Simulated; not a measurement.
Reactions of C2H9NOSi (`NCOC[SiH3]`).

Calculated with an electronic-structure code (gas phase, PBE0-D4/def2-TZVP geometries, no zero-point term in ΔE). CCSD(T)/CBS is the MP2 limit (def2-TZVPP, def2-QZVPP) plus CCSD(T) − MP2 in def2-TZVPP, frozen cores. This one scheme is used for every species. For Br outer-core shells are correlated without core-valence functions, which leaves a few kJ/mol of doubt a bond. Scalar relativity is left out up to krypton. Each species was taken in one conformer, which may not be the lowest.

(1) Order these by ΔE at CCSD(T)/CBS, lowest first. (Estimate.)
A. `NCOC[SiH3]` + `N=CCl` → `[SiH3]/N=C/Cl` + `COCN`
B. `NCOC[SiH3]` + `COB(O)O` → `OB(O)OC[SiH3]` + `COCN`
C. `NCOC[SiH3]` → `CN(C)[SiH2]O`
D. `NCOC[SiH3]` + acetic acid → `CC(=O)O[SiH3]` + `COCN`
E. `NCOC[SiH3]` + `C=C[Si](N)(F)OC` → `C=C[Si](N)(F)O[SiH3]` + `CCOCN`
F. `NCOC[SiH3]` + `O[SiH](Br)O[SiH3]` → `[SiH3]O[SiH](Br)O[SiH3]` + `COCN`
G. `NCOC[SiH3]` + H₂ → `COCN` + SiH₄
H. `NCOC[SiH3]` + H–F → `NCOCF` + SiH₄

Largest T1 diagnostic: 0.015, for `CC(=O)O`.

Answers

(1) C (-248.0 kJ/mol), E (-195.3 kJ/mol), F (-126.8 kJ/mol), D (-102.0 kJ/mol), A (-66.4 kJ/mol), G (-41.4 kJ/mol), B (+11.3 kJ/mol), H (+25.9 kJ/mol).

Wall-clock times of runs on species here: PBE0-D4/def2-TZVP vibrational analysis (10 runs), 0.15 s to 4 min each. They ran on 2 to 4 threads of various AMD EPYC and Arm Neoverse processors (where recorded). Some shared hosts; development build.
